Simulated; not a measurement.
`[SiH3][CH](S)[SbH2]` + `[OH][Zn][O][SiH3]` → `[SiH3][O][Zn][O][SiH3]` + `S[CH2][SbH2]`  (ligand exchange at the Si–C bond)

Calculated with an electronic-structure code (gas phase, PBE0-D4/def2-TZVP geometries, no zero-point term in ΔE). CCSD(T)/CBS adds triple-zeta CCSD(T) − MP2 to the extrapolated MP2 energy (def2 sets, frozen cores). Functionals use def2-TZVPP. B3LYP here is the variant with VWN-RPA as its local correlation; programs differ in this. Elements past krypton have def2 core potentials. For Sb outer-core shells are correlated without core-valence functions, which leaves a few kJ/mol of doubt a bond. Scalar relativity is left out up to krypton. Each species was taken in one conformer, which may not be the lowest.

`[SiH3][CH](S)[SbH2]`:

```xyz
11

Si    0.305    1.145    1.211
C    -0.052   -0.472    0.319
S    -1.824   -0.560    0.004
Sb    1.236   -0.596   -1.436
H     1.691    1.096    1.747
H    -0.648    1.350    2.333
H     0.187    2.277    0.256
H     0.264   -1.300    0.961
H    -1.811   -1.451   -1.001
H     0.395   -1.957   -2.049
H     0.258    0.468   -2.345
```

`[OH][Zn][O][SiH3]`:

```xyz
8

O    -0.122   -3.169   -0.738
Zn    0.160   -1.523   -0.176
O     0.615    0.078    0.378
Si    0.191    1.643    0.303
H    -1.016   -3.493   -0.616
H     1.210    2.461    1.012
H     0.097    2.121   -1.108
H    -1.134    1.881    0.945
```

`[SiH3][O][Zn][O][SiH3]`:

```xyz
11

Si   -3.037   -0.039   -0.568
O    -1.808   -0.565    0.357
Zn   -0.095   -0.354    0.644
O     1.600   -0.215    1.061
Si    3.058    0.118    0.424
H    -3.329    1.402   -0.316
H    -4.253   -0.834   -0.255
H    -2.730   -0.188   -2.020
H     3.081    1.469   -0.208
H     4.078    0.081    1.504
H     3.434   -0.875   -0.623
```

`S[CH2][SbH2]`:

```xyz
8

S    -1.361    0.577   -1.237
C    -0.470   -0.025    0.206
Sb    1.364   -0.983   -0.480
H    -2.416    1.115   -0.600
H    -1.043   -0.786    0.735
H    -0.207    0.785    0.884
H     1.930   -1.182    1.123
H     2.203    0.499   -0.630
```

```csv
level,ΔE (kJ/mol),difference from CCSD(T)/CBS
LDA (SPW92),-82.1,18.7
PBE0-D4,-93.9,6.9
B3LYP-D4,-103.8,-3.0
PBE,-91.0,9.8
BLYP,-109.8,-9.0
PBE0,-99.9,0.9
MP2/def2-SVP,-114.9,-14.1
CCSD(T)/def2-SVP,-116.0,-15.2
HF/def2-TZVPP,-144.3,-43.5
MP2/def2-TZVPP,-100.1,0.7
CCSD(T)/CBS,-100.8,0
```

Largest T1 diagnostic among the species: 0.016.

At CCSD(T), def2-SVP lies −15.2 kJ/mol from the extrapolated value and def2-TZVPP −3.3 kJ/mol. From PBE to PBE0 (25 % exact exchange), in def2-TZVPP and without D4, ΔE moves by −8.9 kJ/mol.

CCSD(T)/CBS has its own doubt, a few kJ/mol and more with outer-core shells, so smaller differences from it don't rank the levels.

Wall times of runs on species here (8 to 11 atoms): PBE0-D4/def2-TZVPP single point (4 runs), 2 to 4.8 s each on 2 to 4 threads, plus one NVIDIA H100 GPU for one of the runs; B3LYP-D4/def2-TZVPP single point (4 runs), 3 to 7.5 s each on 2 to 4 threads, plus one NVIDIA H100 GPU for one of the runs; CCSD(T)/def2-SVP single point (2 runs), 3.5 to 8.5 s each on 2 to 4 threads; PBE0-D4/def2-TZVP relaxation (4 runs), 47 to 67 s each on 2 to 4 threads, plus one NVIDIA H100 GPU for one of the runs; PBE0-D4/def2-TZVP vibrational analysis (4 runs), 68 s to 3.7 min each on 2 to 4 threads, plus one NVIDIA H100 GPU for one of the runs; CCSD(T)/def2-TZVPP single point (2 runs), 92 s to 5 min each on 2 to 4 threads. They ran on various AMD EPYC and Arm Neoverse processors. The hosts and some GPUs were shared with other jobs. The program was a development build.
